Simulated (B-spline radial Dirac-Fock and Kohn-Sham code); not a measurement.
# Energy-loss ionisation edge M2 of Nd

System: atomic neodymium in the configuration [Xe] 4f4 6s2. Level of theory: the first Born approximation with generalised oscillator strengths from a Dirac-Hartree-Slater potential (longitudinal and transverse terms; continuum final states only, so no white lines or fine structure); a radial atomic solver. The edge is taken at 1403.0 eV (tabulated value).

The run's input, task.json:

```json
{"items": [{
  "Z": 60,
  "q": 0,
  "cfg": [[1, 0, 2], [2, 0, 2], [2, 1, 6], [3, 0, 2], [3, 1, 6], [3, 2, 10], [4, 0, 2], [4, 1, 6], [4, 2, 10], [4, 3, 4], [5, 0, 2], [5, 1, 6], [6, 0, 2]],
  "A": 142,
  "rrms": 4.9123,
  "do": "eels",
  "beams": [[60, 20], [80, 5], [100, 5], [100, 50], [120, 5], [120, 10], [120, 20], [120, 50], [200, 5], [200, 10], [200, 100], [300, 5], [300, 10], [300, 50]],
  "edges": {"M2": 1403.0}
}]}
```

Command: `python xray2_run.py task.json out`

Generalised oscillator strength df/dE of the whole subshell in 10⁻³ per eV, against momentum transfer:

```
q (1/a₀)  1 eV above  3 eV above  80 eV above  100 eV above
  0.0400       0.795       0.771        0.719         0.710
  0.0527       0.795       0.771        0.719         0.710
  0.0695       0.795       0.771        0.719         0.710
  0.0916       0.795       0.771        0.719         0.710
   0.121       0.795       0.771        0.719         0.710
   0.159       0.795       0.771        0.720         0.710
   0.210       0.794       0.771        0.720         0.711
   0.277       0.793       0.770        0.721         0.712
   0.365       0.792       0.769        0.723         0.713
   0.481       0.790       0.768        0.725         0.716
   0.634       0.786       0.765        0.730         0.720
   0.836       0.779       0.760        0.738         0.727
    1.10       0.767       0.752        0.752         0.740
    1.45       0.747       0.739        0.774         0.760
    1.91       0.714       0.716        0.809         0.793
    2.52       0.662       0.679        0.860         0.840
    3.33       0.585       0.622        0.924         0.900
    4.39       0.484       0.541        0.975         0.951
    5.78       0.374       0.441        0.956         0.938
    7.62       0.278       0.334        0.798         0.791
    10.0       0.190       0.222        0.509         0.510
    13.2      0.0958       0.107        0.223         0.226
    17.5      0.0301      0.0330       0.0628        0.0639
    23.0     0.00674     0.00700       0.0112        0.0114
    30.3     0.00117     0.00116      0.00142       0.00145
    40.0    0.000238    0.000235     0.000248      0.000252
```

As q goes to zero the values tend to the optical oscillator strength. At 100 eV above the edge the largest value on this grid is at q = 4.39 per a₀; a free electron at rest would take up the loss of 1503 eV at q = 10.5 per a₀, where the Bethe ridge forms once the loss is well above the edge energy.

Values without a named source are computed, but for edge energies of neutral atoms, which are taken from tables.
